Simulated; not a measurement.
Cm4+, 92 electrons, occupied as [Rn] 5f6.

Method: Dirac Kohn-Sham, PBE, spin-unpolarised, spherical densities, finite nucleus; open shells are shared between the two j in proportion to 2j + 1; Fermi nuclear charge, rms radius 5.8153 fm; computed with a radial shooting solver on a logarithmic mesh with Libxc functionals.

Energy parts (eV):
total: -852710.36
kinetic: 1068252.33
electron-nucleus: -2218945.91
Hartree: 312045.62
exchange-correlation: -14062.41

Orbitals (lengths in bohr, moments of r in powers of bohr; r(90%) holds 90 % of the orbital's charge):
| orbital | occ. | eigenvalue (eV) | <r^2> | r(90%) |
|---|---|---|---|---|
| 1s1/2 | 2 | -128402.6 | 0.0002319 | 0.0238 |
| 2s1/2 | 2 | -24413.57 | 0.003390 | 0.0840 |
| 2p1/2 | 2 | -23607.89 | 0.002309 | 0.0724 |
| 2p3/2 | 4 | -18868.93 | 0.003469 | 0.0868 |
| 3s1/2 | 2 | -6280.454 | 0.02196 | 0.204 |
| 3p1/2 | 2 | -5906.217 | 0.01961 | 0.196 |
| 3p3/2 | 4 | -4802.139 | 0.02568 | 0.223 |
| 3d3/2 | 4 | -4206.924 | 0.01916 | 0.199 |
| 3d5/2 | 6 | -3988.448 | 0.02076 | 0.206 |
| 4s1/2 | 2 | -1672.742 | 0.1009 | 0.428 |
| 4p1/2 | 2 | -1500.461 | 0.09998 | 0.429 |
| 4p3/2 | 4 | -1206.417 | 0.1265 | 0.482 |
| 4d3/2 | 4 | -931.9002 | 0.1244 | 0.486 |
| 4d5/2 | 6 | -878.6092 | 0.1327 | 0.502 |
| 4f5/2 | 6 | -517.2106 | 0.1232 | 0.501 |
| 4f7/2 | 8 | -502.8197 | 0.1271 | 0.509 |
| 5s1/2 | 2 | -412.5112 | 0.4214 | 0.866 |
| 5p1/2 | 2 | -343.1550 | 0.4526 | 0.902 |
| 5p3/2 | 4 | -269.8136 | 0.5719 | 1.01 |
| 5d3/2 | 4 | -167.6193 | 0.7033 | 1.14 |
| 5d5/2 | 6 | -156.6077 | 0.7524 | 1.18 |
| 5f5/2 | 2.57143 | -46.6825 | 1.537 | 1.78 |
| 5f7/2 | 3.42857 | -45.1508 | 1.609 | 1.82 |
| 6s1/2 | 2 | -94.2702 | 1.957 | 1.87 |
| 6p1/2 | 2 | -73.0400 | 2.369 | 2.08 |
| 6p3/2 | 4 | -59.9718 | 3.087 | 2.37 |

The highest occupied level is 5f7/2 at -45.151 eV. For comparison, the ionisation energy in NIST's Atomic Spectra Database is 51 eV (theoretical). In exact Kohn-Sham theory the highest level is minus the ionisation energy, but local and semilocal functionals leave it too shallow, through self-interaction and a potential that decays too fast; potentials with the right tail come closer. The electron density at the nucleus is 8.671e+06 e/bohr^3.

Beside tabulated values, note that spin-unpolarised runs miss the spin-polarisation part of the exchange energy of open shells.

The calculation behind this took 0.29 s (wall time) on one thread (processor not recorded).
